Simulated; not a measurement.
The numbers below are computed, except where a source is named.
The francium ion Fr2+, 85 electrons, occupied as [Xe] 4f14 5d9 6s2 6p5 5f1 (not the ground configuration).

Level of theory: Dirac Kohn-Sham, PBEsol, spin-unpolarised, spherical densities, finite nucleus; open shells are shared between the two j in proportion to 2j + 1; Fermi nuclear charge, rms radius 5.6951 fm (a radial shooting solver on a logarithmic mesh with Libxc functionals).

Energy parts (hartree):
| part | energy |
|---|---|
| total | -24308.6963 |
| kinetic | 28936.3938 |
| electron-nucleus | -61966.7257 |
| Hartree | 9147.2968 |
| exchange-correlation | -425.6611 |

Orbitals (lengths in bohr, moments of r in powers of bohr; r(max) is where P^2 peaks; r(90%) holds 90 % of the orbital's charge):
orbital      occ.  eigenvalue (hartree)  r(90%)   <1/r>    r(max)       <r^4>
1s1/2           2             -3715.069  0.0273   111.2  0.008957   2.630e-07
2s1/2           2             -679.7665  0.0969   27.81   0.05279  0.00003668
2p1/2           2             -654.7971  0.0843   27.78   0.03816  0.00002127
2p3/2           4             -547.9578  0.0970   21.36   0.04647  0.00003695
3s1/2           2             -168.3089   0.236   10.17    0.1487    0.001312
3p1/2           2             -156.8703   0.228   10.09    0.1380    0.001123
3p3/2           4             -132.6291   0.251   8.397    0.1546    0.001682
3d3/2           4             -113.9567   0.226   8.300    0.1194    0.001082
3d5/2           6             -108.9023   0.233   7.940    0.1239    0.001218
4s1/2           2             -41.35798   0.502   4.345    0.3323     0.02760
4p1/2           2             -36.27861   0.507   4.238    0.3288     0.02853
4p3/2           4             -30.14139   0.557   3.654    0.3618     0.04159
4d3/2           4             -21.89563   0.572   3.467    0.3509     0.04553
4d5/2           6             -20.75311   0.587   3.341    0.3606     0.05072
4f5/2           6              -9.96814   0.617   3.045    0.3119     0.06229
4f7/2           8              -9.68773   0.626   2.997    0.3163     0.06578
5s1/2           2              -8.94598    1.06   1.880    0.7042      0.5552
5p1/2           2              -7.06959    1.12   1.768    0.7298      0.6951
5p3/2           4              -5.73659    1.24   1.555    0.8024       1.031
5d3/2         3.6              -3.00673    1.47   1.318    0.8882       2.032
5d5/2         5.4              -2.81783    1.52   1.273    0.9136       2.302
5f5/2    0.428571              -0.32904    3.89  0.6070     1.467       103.6
5f7/2    0.571429              -0.31918    4.02  0.5880     1.510       117.6
6s1/2           2              -1.70587    2.43  0.7717     1.552       15.15
6p1/2     1.66667              -1.20434    2.78  0.6741     1.720       25.82
6p3/2     3.33333              -1.00242    3.10  0.5935     1.919       40.23

The highest occupied level is 5f7/2 at -8.685 eV. The density falls to 0.001 e/bohr^3 at r = 4.08 bohr. Summed over all electrons, <r^2> = 60.58 bohr^2, which gives a Langevin (diamagnetic) susceptibility term of -48 x 10^-6 cm^3/mol.

Cost: the run behind this took 0.21 s on one thread (processor not recorded).
